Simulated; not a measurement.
Neutral darmstadtium, configuration [Rn] 5f14 6d9 7s1 (a chosen configuration; the ground configuration is not known).

Calculated with a radial shooting solver on a logarithmic mesh with Libxc functionals: Dirac Kohn-Sham, SOGGA, spin-unpolarised, spherical densities, finite nucleus; open shells are shared between the two j in proportion to 2j + 1; Fermi nuclear charge, rms radius 6.05 fm (estimated from 0.836 A^(1/3) + 0.57 fm).

Energy parts (eV):
| part | energy |
|---|---|
| total | -1225895.11 |
| kinetic | 1714329.63 |
| electron-nucleus | -3362630.69 |
| Hartree | 440540.06 |
| exchange-correlation | -18134.11 |

Orbitals (lengths in bohr, moments of r in powers of bohr; r(90%) holds 90 % of the orbital's charge):
| orbital | occ. | eigenvalue (eV) | r(90%) | <r^4> | <r> | small-component weight |
|---|---|---|---|---|---|---|
| 1s1/2 | 2 | -182135.4 | 0.0193 | 7.027e-08 | 0.01017 | 1.96e-01 |
| 2s1/2 | 2 | -36667.96 | 0.0673 | 8.534e-06 | 0.04173 | 4.83e-02 |
| 2p1/2 | 2 | -35713.75 | 0.0569 | 4.484e-06 | 0.03253 | 4.89e-02 |
| 2p3/2 | 4 | -25934.48 | 0.0743 | 0.00001274 | 0.04556 | 3.74e-02 |
| 3s1/2 | 2 | -9764.764 | 0.164 | 0.0003067 | 0.1103 | 1.69e-02 |
| 3p1/2 | 2 | -9295.697 | 0.156 | 0.0002479 | 0.1021 | 1.70e-02 |
| 3p3/2 | 4 | -6941.996 | 0.188 | 0.0005261 | 0.1253 | 1.36e-02 |
| 3d3/2 | 4 | -6200.569 | 0.167 | 0.0003177 | 0.1069 | 1.35e-02 |
| 3d5/2 | 6 | -5788.795 | 0.175 | 0.0003853 | 0.1133 | 1.28e-02 |
| 4s1/2 | 2 | -2751.602 | 0.340 | 0.005788 | 0.2369 | 6.56e-03 |
| 4p1/2 | 2 | -2522.745 | 0.338 | 0.005589 | 0.2324 | 6.49e-03 |
| 4p3/2 | 4 | -1857.367 | 0.397 | 0.01070 | 0.2751 | 5.17e-03 |
| 4d3/2 | 4 | -1499.063 | 0.394 | 0.01021 | 0.2667 | 4.94e-03 |
| 4d5/2 | 6 | -1389.445 | 0.409 | 0.01196 | 0.2782 | 4.66e-03 |
| 4f5/2 | 6 | -918.4785 | 0.393 | 0.009960 | 0.2577 | 4.31e-03 |
| 4f7/2 | 8 | -886.4839 | 0.400 | 0.01072 | 0.2631 | 4.20e-03 |
| 5s1/2 | 2 | -693.9572 | 0.663 | 0.08547 | 0.4706 | 2.45e-03 |
| 5p1/2 | 2 | -592.6877 | 0.680 | 0.09393 | 0.4790 | 2.35e-03 |
| 5p3/2 | 4 | -405.0911 | 0.799 | 0.1800 | 0.5641 | 1.81e-03 |
| 5d3/2 | 4 | -257.1119 | 0.865 | 0.2443 | 0.5996 | 1.57e-03 |
| 5d5/2 | 6 | -230.2703 | 0.903 | 0.2900 | 0.6258 | 1.46e-03 |
| 6s1/2 | 2 | -116.9998 | 1.38 | 1.607 | 0.9783 | 6.96e-04 |
| 6p1/2 | 2 | -81.7943 | 1.50 | 2.225 | 1.052 | 6.02e-04 |
| 5f5/2 | 6 | -57.7727 | 1.13 | 0.7247 | 0.7450 | 1.02e-03 |
| 5f7/2 | 8 | -52.4136 | 1.16 | 0.8078 | 0.7637 | 9.82e-04 |
| 6p3/2 | 4 | -45.2531 | 1.87 | 5.337 | 1.299 | 3.98e-04 |
| 7s1/2 | 1 | -7.9661 | 3.91 | 102.5 | 2.648 | 8.93e-05 |
| 6d3/2 | 3.6 | -7.2427 | 2.83 | 29.92 | 1.836 | 1.99e-04 |
| 6d5/2 | 5.4 | -4.8269 | 3.17 | 48.75 | 2.027 | 1.64e-04 |
| 7p1/2 | 0 | -2.2120 | 5.68 | 464.8 | 3.640 | 4.44e-05 |

The highest occupied level is 6d5/2 at -4.827 eV. Summed over all electrons, <r^2> = 79.98 bohr^2, which gives a Langevin (diamagnetic) susceptibility term of -63.3 x 10^-6 cm^3/mol. The density falls to 0.001 e/bohr^3 at r = 4.44 bohr. The electron density at the nucleus is 2.912e+07 e/bohr^3.

Run time: the calculation behind this needed 0.22 s of wall time on one thread (processor not recorded).
